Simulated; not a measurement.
A set of 12 reactions (redistribution), with CCSD(T)/CBS values in kJ/mol:

```
                                                                                   reaction      ΔE
                                 `Cl[BH][ZnH]` + `CC[SiH2]C` → `C[CH2][ZnH]` + `C[SiH2]BCl`    19.8
       `Cl[SiH2]O[SiH2]Cl` + `[OH][Al]([F])[Br]` → `O[SiH2]O[SiH2]Cl` + `[F][Al]([Cl])[Br]`   -25.3
            `CO[CH2][AlH][GaH2]` + `[OH][GeH2][F]` → `CO[CH2][AlH][OH]` + `[F][GeH2][GaH2]`   -80.0
                       `Cl[SiH2]Cl` + `C[SiH2][S][SbH2]` → `C[SiH2]S[SiH](Cl)Cl` + `[SbH3]`   -19.3
                        `N[SiH](S)CCl` + `O=C[SiH](O)Cl` → `N[SiH](C=O)CCl` + `O[SiH](S)Cl`     6.6
                                `B[SiH](C)Cl` + `OCC[SiH2]S` → `B[SiH](C)CO` + `S[SiH2]CCl`   163.7
                  `[CH3][AlH][SiH2]Cl` + `CO[SiH2]OC` → `CO[SiH2][AlH][CH3]` + `CO[SiH2]Cl`    20.0
                            `O[SiH2][SiH2]P` + `N#C[SiH3]` → `O[SiH2][SiH3]` + `N#C[SiH2]P`     5.6
`CC[SiH](O)[SiH3]` + `O[Si@H](F)N[Si@H](O)Cl` → `CC[SiH](F)[SiH3]` + `O[SiH](O)N[SiH](O)Cl`    -0.4
                  `[Cl][Zn][Cl]` + `CC(C)[O][Cd][OH]` → `CC(C)[O][Zn][Cl]` + `[OH][Cd][Cl]`   -22.2
              `CO[SiH](C)[SeH]` + `[NH2][SbH][SiH3]` → `C[SiH](N)[SeH]` + `C[O][SbH][SiH3]`    30.8
                      `[F][In]([F])[SiH3]` + `[MgH][Br]` → `[F][InH][SiH3]` + `[F][Mg][Br]`  -103.7
```

Calculated with an electronic-structure code (gas phase, PBE0-D4/def2-TZVP geometries, no zero-point term in ΔE). CBS: MP2 limit from def2 TZ/QZ plus the TZ coupled-cluster correction, frozen cores. This one scheme is used for every species. DFT in def2-TZVPP. def2 core potentials past Kr. For Br, Cd, Ga, Ge, In, Mg, Sb, Se outer-core shells are correlated without core-valence functions, which leaves a few kJ/mol of doubt a bond. Scalar relativity is left out up to krypton. Each species was taken in one conformer, which may not be the lowest. Close contacts that the SMILES don't draw, and that count in the energies: Ga···O 2.22 Å in `CO[CH2][AlH][GaH2]`.

Task: Give the mean, mean absolute and largest difference (level minus CCSD(T)/CBS, kJ/mol) for: PBE-D4, r2SCAN-D4, ωB97X-V, ωB97M-V, B2PLYP, PBE, r2SCAN, PBE0, MP2/def2-TZVPP, CCSD(T)/def2-TZVPP, HF/def2-QZVPP, SCS-MP2/def2-QZVPP, MP2/CBS(def2), CCSD/CBS(def2). (Best estimate.)

Result: The calculation gave: 
```tsv
level	mean	mean absolute	largest
PBE-D4	-1.5	4.0	-10.0
r2SCAN-D4	-1.2	1.9	-7.9
ωB97X-V	-0.5	1.7	-7.1
ωB97M-V	-0.5	2.4	-9.3
B2PLYP	-0.5	1.7	-8.0
PBE	-1.7	4.0	-11.7
r2SCAN	-1.2	1.9	-5.3
PBE0	-1.0	1.8	-4.5
MP2/def2-TZVPP	0.7	2.7	7.0
CCSD(T)/def2-TZVPP	0.5	1.9	-6.2
HF/def2-QZVPP	0.9	5.4	13.8
SCS-MP2/def2-QZVPP	0.5	1.1	3.4
MP2/CBS(def2)	0.2	1.7	7.5
CCSD/CBS(def2)	-0.2	1.2	-3.6
```

The largest T1 diagnostic in the set is 0.016, for `[F][In]([F])[SiH3]` (customary mark 0.02).

CCSD(T)/CBS is a level of theory with its own doubt, and the functionals carry their triple-zeta basis error, so these figures describe this set and don't rank the functionals.

Wall-clock times of runs on species here (3 to 15 atoms): PBE-D4/def2-TZVPP single point (48 runs), 0.4 to 8.5 s each on 2 to 4 threads, plus one NVIDIA H100 GPU for 9 of the runs; r2SCAN-D4/def2-TZVPP single point (48 runs), 0.75 to 13 s each on 2 to 4 threads, plus one NVIDIA H100 GPU for 9 of the runs; CCSD(T)/def2-QZVPP single point (8 runs), 2 to 58 s each on 2 to 4 threads, plus one NVIDIA H100 GPU for 6 of the runs; wB97M-V/def2-TZVPP single point (48 runs), 1.6 to 30 s each on 2 to 4 threads, plus one NVIDIA H100 GPU for 9 of the runs; PBE0-D4/def2-TZVP relaxation (48 runs), 1.9 s to 7.7 min each on 2 to 4 threads, plus one NVIDIA H100 GPU for 9 of the runs; PBE0-D4/def2-TZVP vibrational analysis (36 runs), 3.5 s to 5.8 min each on 2 to 4 threads, plus one NVIDIA H100 GPU for 3 of the runs. They ran on various AMD EPYC, Arm Neoverse and Intel Xeon processors (where recorded). Some hosts and some GPUs were shared with other jobs. The program was a development build.
